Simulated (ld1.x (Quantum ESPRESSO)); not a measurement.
## Transferability test, PAW potential for Fr

* Element: Fr (Z = 87)
* Generator: ld1.x (Quantum ESPRESSO) 7.5
* Type: PAW
* Functional: PBEsol
* Relativity: scalar-relativistic
* Frozen core: [Xe] 4f14 5d10
* Valence charge: 9
* Reference configuration: 6s2 6p6 7s1 7p0
* Partial waves: 6s (bound): rcut 2.25, rcutus 2.85 bohr; 7s (bound): rcut 2.25, rcutus 2.85 bohr; 6p (bound): rcut 2.95, rcutus 3.45 bohr; 7p (bound, empty): rcut 2.95, rcutus 3.45 bohr; 6d channel at 0.3 Ry: rcut 2.60, rcutus 3.15 bohr; 6d channel at 1.25 Ry: rcut 2.60, rcutus 3.15 bohr
* Local potential: all-electron potential smoothed inside 2.85 bohr (lloc = -1)
* Core correction: Bessel-smoothed model core, default radius (core density twice the valence density)
* Augmentation charge: GAUSS, radius 2.55 bohr

Energies are relative to the spin-unpolarised reference configuration 6s2 6p6 7s1 7p0; without spin polarisation the order of configurations can differ from experiment.

Its overlap operator is not positive definite in a basis up to 400 Ry (lowest eigenvalue p -0.11), so the file is unfit for use: the generalised eigenproblem breaks down once the basis is large enough, and its test numbers describe a broken file.

```csv
valence configuration,charge,ΔE all-electron (eV),error AE − PS (meV)
6s2 6p6 7s0 7p0,+1,3.971,+0.4
6s2 6p6 7s0.5 7p0,+0.5,1.521,+0.1
6s2 6p6 7s0 7p1,0,1.593,+1.1
6s1 6p6 7s1 7p0,+1,33.390,-1.3
6s2 6p5 7s1 7p0,+1,16.319,-11
```

Levels in the configuration 6s2 6p5 7s1 7p0:

```tsv
level	all-electron (eV)	pseudo (eV)
6s	-37.557	-37.559
6p	-20.617	-20.619
7s	-7.475	-7.473
```

The ghost test of this file was not conclusive.

Timing: the calculation behind this took 2.6 s (wall time) on one thread (processor not recorded).
